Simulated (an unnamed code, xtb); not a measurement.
C4H11BGe: which of two structures lies lower

Structure X: a singlet given by its coordinates. Structure Y: `CB[C@@H]1C[CH2][GeH2]1`, a singlet. Both are isolated molecules in the gas phase, relaxed with PBE-D3(BJ)/def2-SVP; the shapes shown needn't be the lowest conformers.

X (Å):

```csv
atom,x (Å),y (Å),z (Å)
C,1.9760,0.0980,0.7288
C,0.7567,0.6694,1.2115
C,0.7939,1.0915,2.5772
C,-0.5488,0.3762,0.5345
B,1.4226,-0.5318,2.2806
Ge,-1.0647,1.9108,-0.6230
H,0.6614,-1.4786,2.3026
H,2.4371,-0.5618,2.9479
H,1.9321,-0.4986,-0.1951
H,2.9348,0.5987,0.9248
H,1.6417,1.6844,2.9488
H,-0.1660,1.2639,3.0874
H,-0.4819,-0.5221,-0.1105
H,-1.3640,0.2214,1.2686
H,-1.2068,3.1896,0.2412
H,-2.4206,1.5843,-1.3012
H,0.0214,2.1338,-1.7061
```

Close contacts (Å): C1–C2 1.43, C1–B5 1.76, C2–C3 1.43, C2–C4 1.50, C2–B5 1.74, C3–B5 1.77, C4–Ge6 1.99, C1–H9 1.10, C1–H10 1.10, C3–H11 1.10, C3–H12 1.10, C4–H13 1.11, C4–H14 1.11, B5–H7 1.22, B5–H8 1.21, Ge6–H15 1.55, Ge6–H16 1.55, Ge6–H17 1.55.

Y (Å):

```xyz
17

C     1.4322   -0.5166    1.2079
C    -0.6739    1.2153    0.9924
C    -2.1524    1.5848    0.7096
C    -2.0766    2.5824   -0.4819
B    -0.0585   -0.1717    0.8190
Ge   -0.2455    1.9270   -0.8993
H     1.9777   -1.0329    0.3897
H     1.3945   -1.2593    2.0380
H     2.0390    0.3431    1.5593
H    -0.7465   -1.0434    0.2954
H    -0.1502    1.9303    1.6616
H    -2.6717    1.9970    1.6009
H    -2.7066    0.6717    0.4081
H    -2.8602    2.4870   -1.2579
H    -2.0267    3.6402   -0.1539
H     0.9411    2.9245   -0.9989
H    -0.1355    0.8595   -2.0206
```

Task: Which of the two would you expect CCSD(T)/def2-SVP + ΔMP2/def2-TZVPP electronic energies to favour?

Result: Structure Y; the calculation gives E(Y) − E(X) = −75.7 kJ/mol.

Level by level:

| level | geometry | E(Y) − E(X) (kJ/mol) | departure from the last row (kJ/mol) | job, with rough time for the two |
| --- | --- | --- | --- | --- |
| PBE-D3(BJ)/def2-SVP | PBE-D3(BJ)/def2-SVP | −57.0 | +18.7 | optimisation, 35 s |
| HF/def2-SVP | PBE-D3(BJ)/def2-SVP | −93.8 | −18.1 | part of the CCSD(T) run |
| MP2/def2-SVP | PBE-D3(BJ)/def2-SVP | −57.7 | +18.0 | part of the CCSD(T) run |
| CCSD(T)/def2-SVP | PBE-D3(BJ)/def2-SVP | −63.1 | +12.6 | single point |
| CCSD(T)/def2-SVP + ΔMP2/def2-TZVPP | PBE-D3(BJ)/def2-SVP | −75.7 |  | single point, 44 s |

None of the levels shown reverses the order. The largest departure from CCSD(T)/def2-SVP + ΔMP2/def2-TZVPP is that of PBE-D3(BJ)/def2-SVP, 18.7 kJ/mol. Levels run at GFN2-xTB geometries aren't shown. The last row adds to CCSD(T) the change of the MP2 difference between the two basis sets, here −12.6 kJ/mol, a large step that makes the value less sure.

With thermal terms from frequencies at re-optimised GFN2-xTB minima (ideal gas, soft modes damped towards free rotors, one conformer each, 298.15 K, 1 atm): on the last row, ΔE + ΔZPE = −67.8, ΔH = −66.9, ΔG = −69.6 kJ/mol.

The correlated steps freeze 14 core orbitals; the filled d shell of Ge is correlated, in a basis made for valence electrons. Mirror images aren't counted in ΔG. Codes used: unnamed code, xtb 6.7.1; the last row on 4 threads of Intel(R) Xeon(R) 6975P-C (Granite Rapids) on a shared host.

Wall times with 17 atoms in the input: unnamed code (10 runs), 0.22 to 21 s each. They ran on 4 threads of Intel Xeon 6975P-C (Granite Rapids). Each time covers all that its run computed. The machines were shared, and the unnamed code was a development build.
